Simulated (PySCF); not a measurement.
OZr, singlet, geometry from GFN2-xTB (such geometries of metal compounds can be far from the true shape) (core potentials on Zr), with bond 1-2 at 1.4 times its length.

Input for PySCF:
```python
from pyscf import gto, scf, mcscf, mrpt
import numpy

mol = gto.M(
    atom='''
Zr    0.000000    0.000000   -0.992690
O     0.000000    0.000000    1.459838
''',
    basis='def2-svp',
    ecp={'Zr': 'def2-svp'},
    charge=0,
    spin=0,
    verbose=4,
)

mf = scf.RHF(mol)
mf.kernel()
mc = mcscf.CASSCF(mf, 4, 2)
mc.fix_spin_(ss=0.0)
mc.kernel()
occ = numpy.linalg.eigvalsh(mc.fcisolver.make_rdm1(mc.ci, mc.ncas, mc.nelecas))[::-1]
ss = mc.fcisolver.spin_square(mc.ci, mc.ncas, mc.nelecas)[0]
print('natural occupations', occ.round(4), ' <S^2>', round(ss, 4))
e2 = mrpt.NEVPT(mc).kernel()
print('E(NEVPT2) = %.10f' % (mc.e_tot + e2))
```

Problem. What does this run give for the number of basis functions, SCF-reference dipole moment, NEVPT2 correction, SCF-reference HOMO-LUMO gap, total energy, SCF-reference Mulliken (on the basis functions themselves) charges in atom order?

Solution. 
- number of basis functions: 45
- SCF-reference dipole moment: 7.01 D
- NEVPT2 correction: -0.3334 Eh
- SCF-reference HOMO-LUMO gap: 7.13 eV
- total energy: -121.4765 Eh
- SCF-reference Mulliken (on the basis functions themselves) charges in atom order: Zr1 0.57, O2 -0.57
